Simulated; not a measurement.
Consider the redistribution: `[CH3][Al]([OH])[O][SiH3]` + `[F][Zn][O][SiH3]` → `[OH][Al]([O][SiH3])[O][SiH3]` + `[CH3][Zn][F]`.

Program: an electronic-structure code. Geometries: PBE0-D4/def2-TZVP. ΔE: electronic, gas phase. CBS: MP2 limit from def2 TZ/QZ plus the TZ coupled-cluster correction, frozen cores. Functionals use def2-TZVPP. HSE06 is defined as in plane-wave codes. Scalar relativity is left out up to krypton. Each species was taken in one conformer, which may not be the lowest.

`[CH3][Al]([OH])[O][SiH3]`:

```xyz
12

C     0.792   -1.693    1.285
Al    0.852   -0.424   -0.172
O     2.191   -0.407   -1.209
O    -0.400    0.676   -0.435
Si   -1.697    1.639   -0.546
H     1.631   -2.390    1.246
H     0.825   -1.179    2.251
H    -0.137   -2.270    1.267
H     2.277    0.199   -1.942
H    -1.480    2.886    0.237
H    -1.947    2.009   -1.966
H    -2.908    0.954   -0.017
```

`[F][Zn][O][SiH3]`:

Cartesian coordinates in Å:
```
F -3.170 -0.071 1.964
Zn -1.703 -0.318 1.071
O -0.235 -0.643 0.183
Si 0.983 0.088 -0.613
H 1.913 -0.952 -1.124
H 0.474 0.886 -1.764
H 1.738 1.010 0.282
```

`[OH][Al]([O][SiH3])[O][SiH3]`:

Cartesian coordinates in Å:
```
O -0.152 0.957 2.495
Al -0.023 0.432 0.900
O -0.507 -1.121 0.529
Si -1.051 -2.650 0.497
O 0.576 1.441 -0.296
Si 1.062 1.991 -1.746
H 0.110 1.835 2.768
H -0.817 -3.239 -0.848
H -2.509 -2.683 0.788
H -0.340 -3.474 1.511
H 2.486 2.413 -1.670
H 0.930 0.937 -2.787
H 0.234 3.161 -2.141
```

`[CH3][Zn][F]`:

```xyz
6

C    -0.439    0.315   -0.506
Zn    0.695   -0.499    0.801
F     1.736   -1.246    2.001
H    -1.484    0.242   -0.200
H    -0.184    1.370   -0.625
H    -0.323   -0.182   -1.471
```

Task: Is it downhill or uphill in electronic energy at CCSD(T)/CBS, and by how much? (Best estimate.)

Result: Computed: Downhill: ΔE = -96.0 kJ/mol.

Task: What do these levels give: LDA (SPW92), r2SCANh-D4, ωB97X-V, ωB97M-V, r2SCANh, HSE06, RPA@PBE/def2-TZVPP, HF/def2-SVP, MP2/def2-TZVPP, SCS-MP2/def2-TZVPP, HF/CBS(def2), MP2/CBS(def2)? (Best estimate.)

Result: The calculation gave: LDA (SPW92) -102.4, r2SCANh-D4 -102.9, ωB97X-V -96.4, ωB97M-V -100.5, r2SCANh -102.4, HSE06 -98.2, RPA@PBE/def2-TZVPP -96.3, HF/def2-SVP -90.3, MP2/def2-TZVPP -101.7, SCS-MP2/def2-TZVPP -99.2, HF/CBS(def2) -92.1, MP2/CBS(def2) -99.8 kJ/mol.

Largest T1 diagnostic among the species: 0.017.

Leaving LDA and LC-ωPBE aside and taking each functional with its dispersion term where it has one, the values, not all of them listed here, spread over 8.2 kJ/mol, from B3LYP-D4 to ωB97X-V. LDA lies −4.5 kJ/mol from PBE without D4. At CCSD(T), def2-SVP lies +10.0 kJ/mol from the extrapolated value and def2-TZVPP −1.9 kJ/mol.

B3LYP here is the variant with VWN-RPA as its local correlation; programs differ in this.

Wall-clock times of runs on species here (6 to 13 atoms): LC-wPBE/def2-TZVPP single point (4 runs), 1.1 to 2.5 s each; B3LYP-D4/def2-TZVPP single point (4 runs), 1.1 to 5.5 s each; CCSD(T)/def2-SVP single point (2 runs), 3.7 to 7.5 s each; wB97X-V/def2-TZVPP single point (4 runs), 2.3 to 7 s each; PBE0-D4/def2-TZVP relaxation (4 runs), 5.5 s to 2 min each; CCSD(T)/def2-TZVPP single point (2 runs), 97 s to 5.1 min each. They ran on 4 to 8 threads of various Arm Neoverse and Intel Xeon processors (where recorded). Some hosts were shared, and the program was a development build.
